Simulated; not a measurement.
Input:

Input:
```yaml
crystal:
  periodic: [false, false, false]
  atoms:
    - {symbol: F, position_ang: [-1.90484661, -1.05629693, 0.00370976]}
    - {symbol: C, position_ang: [-1.21809705, 0.00093282, -0.01148083]}
    - {symbol: F, position_ang: [-1.90281836, 1.05921285, -0.03959781]}
    - {symbol: I, position_ang: [0.78448240, -0.00060076, 0.00739391]}
basis:
  gaussian:
    orbitals: def2-TZVP
hamiltonian:
  xc: {name: PBE0}
total_charge: 1
```

Q: Which total energy does the run end on?

A: -535.01643 Eh (PBE0/def2-TZVP). The basis has 143 functions.
